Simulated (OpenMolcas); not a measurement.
**C2H7AlO (SMILES [CH3][Al]([CH3])[OH]): the dipole moment, rung by rung**

C2H7AlO has 11 atoms, charge 0, and is taken as a singlet. SMILES: `[CH3][Al]([CH3])[OH]`. The shape is that of a PBE0-D4/def2-TZVP optimisation.

Each level gives the dipole moment (D). The values are calculated.

```csv
level,kind,program,value (D)
HF/cc-pVDZ,Hartree–Fock,OpenMolcas,1.51
SVWN5/cc-pVDZ,LDA,OpenMolcas,1.30
BLYP/cc-pVDZ,GGA,OpenMolcas,1.23
revPBE/cc-pVDZ,GGA,OpenMolcas,1.23
M06-L/cc-pVDZ,meta-GGA,OpenMolcas,1.30
TPSS/cc-pVDZ,meta-GGA,OpenMolcas,1.24
M06-2X/cc-pVDZ,hybrid meta-GGA,OpenMolcas,1.36
PBE0/cc-pVDZ,global hybrid,OpenMolcas,1.34
```

The values span 1.23 to 1.51 D. Magnitudes only.

Run times: 8 timed runs behind this (inputs of 11 atoms) took 16 to 79 s of wall time each (median 60 s), on one thread of AMD EPYC 7R43 (Zen 3). The hosts were shared, so the times are rough.
